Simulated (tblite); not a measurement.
Compound: C₄H₃F₃O₂P (charge -1).
Atom-mapped SMILES: `[CH:1]#[C:2][P@@:3](=[O:4])([O-:5])[CH2:6][C:7]([F:8])([F:9])[F:10]` (hydrogens: H11 on C1; H12, H13 on C6)

Computed geometry: GFN2-xTB, gas phase.

Q: What internal coordinates does the optimisation give?

A: 
```json
{"bond": "C1≡C2", "length (Å)": "1.200"}
{"bond": "C2–P3", "length (Å)": "1.807"}
{"bond": "P3=O4", "length (Å)": "1.480"}
{"bond": "P3–O5", "length (Å)": "1.484"}
{"bond": "P3–C6", "length (Å)": "1.891"}
{"bond": "C6–C7", "length (Å)": "1.484"}
{"bond": "C7–F8, C7–F10", "length (Å)": "1.337"}
{"bond": "C7–F9", "length (Å)": "1.381"}
{"bond": "C1–H11", "length (Å)": "1.053"}
{"bond": "C6–H12", "length (Å)": "1.089"}
{"bond": "C6–H13", "length (Å)": "1.091"}
```

Bonds in one row agree within 0.01 Å and their mean is given. A selection of angles:
```json
{"angle": "C1–C2–P3", "degrees": "172.0"}
{"angle": "C2–P3–O4", "degrees": "110.6"}
{"angle": "C2–P3–O5", "degrees": "109.3"}
{"angle": "C2–P3–C6", "degrees": "96.9"}
{"angle": "O4–P3–O5", "degrees": "120.6"}
{"angle": "O4–P3–C6", "degrees": "109.8"}
{"angle": "O5–P3–C6", "degrees": "106.9"}
{"angle": "P3–C6–C7", "degrees": "110.9"}
{"angle": "C6–C7–F8", "degrees": "114.4"}
{"angle": "C6–C7–F9", "degrees": "111.8"}
{"angle": "C6–C7–F10", "degrees": "114.7"}
{"angle": "F8–C7–F9", "degrees": "103.9"}
{"angle": "F8–C7–F10", "degrees": "107.2"}
```

Torsions: C2–P3–C6–C7 77° (synclinal); P3–C6–C7–F8 72° (synclinal).

The C–P distances run from 1.807 Å (C2–P3, drawn single) to 1.891 Å (P3–C6, drawn single), a spread of 0.084 Å. P3 (phosphoryl phosphorus) has angles from 96.9° to 120.6°. The C–F distances run from 1.336 Å (C7–F8, drawn single) to 1.381 Å (C7–F9, drawn single), a spread of 0.045 Å. The 2 C–C bonds span 1.200 Å (C1≡C2, drawn triple) to 1.484 Å (C6–C7, drawn single), a spread of 0.284 Å. Of the pairs four or more bonds apart, C2···F10 is among the closest relative to their van der Waals radii: 2.90 Å, 91 % of the sum of Bondi's values.

Point group: C1 (no symmetry element, even within 0.4 Å). Its GFN2-xTB frequencies are all real (lowest 35 cm⁻¹).

One conformer stands for the species.
